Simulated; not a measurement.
Values are calculated unless marked as measured or tabulated.
Isoelectronic series with 37 electrons, each ion in its NIST ground configuration. Level of theory: scalar-relativistic Kohn-Sham, r2SCAN, spin-polarised, spherical densities, finite nucleus; open shells are filled with parallel spins first (spin-orbit coupling, left out, can overturn this in heavy ions); meta-GGA in the generalised Kohn-Sham scheme; Fermi nuclear charge, rms radius of each element as measured or else 0.836 A^(1/3) + 0.57 fm (a radial shooting solver on a logarithmic mesh with Libxc functionals). Total energies (hartree) and mean radii <r> (bohr) (* marks an orbital that is empty in some or all of the ions):

ion    configuration  E (hartree)  5s up*  4p down   4p up  4s down
Rb          [Kr] 5s1  -2981.68263   5.219    1.719   1.726    1.462
Mo5+        [Kr] 4d1  -4043.97615   2.384    1.172   1.176    1.078
Ag10+       [Kr] 4d1  -5286.77346   1.692   0.9061  0.9070   0.8578
Te15+       [Kr] 4d1  -6713.66441   1.334   0.7436  0.7438   0.7137
La20+       [Kr] 4d1   -8329.7213   1.106   0.6320  0.6319   0.6111
Sm25+       [Kr] 4d1  -10141.0806  0.9463   0.5498  0.5497   0.5337
Ho30+       [Kr] 4d1  -12155.1237  0.8265   0.4865  0.4864   0.4729
Hf35+       [Kr] 4d1  -14380.5196  0.7328   0.4361  0.4359   0.4237
Ir40+       [Kr] 4d1  -16827.6680  0.6572   0.3948  0.3947   0.3829
Pb45+       [Kr] 4d1  -19508.7690  0.5946   0.3603  0.3602   0.3484
Fr50+       [Kr] 4d1  -22438.3073  0.5417   0.3311  0.3310   0.3187

Timing: 11 timed runs behind this took 0.15 to 0.21 s of wall time each (median 0.18 s), on one thread (processor not recorded).
